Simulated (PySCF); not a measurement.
## Calculated properties of Ga(NCMe)H3 (`[H][Ga]([H])([H])<-[N]#CC`)

Ga(NCMe)H3, C2H6GaN.
Structure used (PBE0-D3(BJ)/def2-SVP), in Å, numbered top down from 1:
```xyz
10
C2H6GaN angstrom
Ga     0.0115   -0.0086   -2.4865
N      0.0258   -0.0017   -0.3466
C      0.0191   -0.0047    0.8050
C      0.0115   -0.0076    2.2521
H     -1.0236   -0.0624    2.6189
H      0.4794    0.9126    2.6296
H      0.5732   -0.8751    2.6267
H      1.5750   -0.0049   -2.7095
H     -0.7781    1.3426   -2.6999
H     -0.7692   -1.3671   -2.6856
```

**PBE0-D3(BJ)/def2-SVP geometry optimisation, gas phase (PySCF)**

- Rotational constants A, B, C: 47.485, 1.360, 1.360 GHz

**PBE0/def2-SVPD ground state and vertical TDDFT (core frozen in the response) (PySCF)**

- Dipole moment: 7.64 D
- HOMO energy: -7.27 eV
- LUMO energy: -0.56 eV
- HOMO–LUMO gap: 6.71 eV
- Lowest singlet excitation: 5.61 eV (221 nm, f = 0.000)
- Strongest line among the 15 lowest singlet transitions: S9/S10 at 7.31 eV (170 nm, f = 0.256 summed over these states)
- Lowest triplet excitation (Tamm–Dancoff): 5.36 eV
- Static isotropic polarisability: 67.8 au
- Electronic spatial extent ⟨r²⟩ about the centre of nuclear charge: 833 bohr²

**B3LYP/pcSseg-1 (pcSseg-2 on Ga) ground state and GIAO shieldings, non-relativistic (PySCF)**

* 13C chemical shifts (computed TMS as zero) by class: 122.8 (C3), 0.8 (C4) ppm
* 1H chemical shifts (computed TMS as zero) by class: 4.32 (H8/H9/H10), 2.10 (H5/H6/H7) ppm
* Isotropic shieldings of nuclei other than C and H, by class: 7 (N2), 1519 (Ga1) ppm

**PBE/pcJ-1 Ga:pcSseg-1 indirect spin-spin coupling, non-relativistic, gas phase; spin–dipole term left out for some pairs (PySCF)**

* Largest of the computed one-bond spin–spin couplings (means over like bonds): 13C–1H +131.9 (C4–H5 and 2 like it), 13C–13C +62.1 (C3–C4), 15N–13C -27.4 (N2–C3) Hz

Monoisotopic mass from the formula: 112.9756 u.

The rotational constants are those of a nearly prolate symmetric top. The polarisability is 10.04 Å³ as a volume (1 au = 0.148185 Å³), or 1.21 au for each of the 56 electrons. The principal polarisabilities are 58.1, 58.1 and 87.1 au; their mean is the isotropic value. In wavenumbers S1 is 45300 cm⁻¹ (1 eV = 8065.54 cm⁻¹).

 Relativistic effects, spin–orbit coupling among them, are left out although an element past zinc is present. Atoms bound to Ga lack the heavy atom's spin–orbit term in their shielding, so their NMR values are less reliable.

For the spin–spin coupling job (PBE/pcJ-1 (pcSseg-1 on Ga)), time: 50 s wall, 44 s CPU; peak memory 0.58 GiB. Hardware: one thread, Intel Xeon at 2.50 GHz (x86_64), shared host with 64 logical CPUs at a one-minute load of 60.
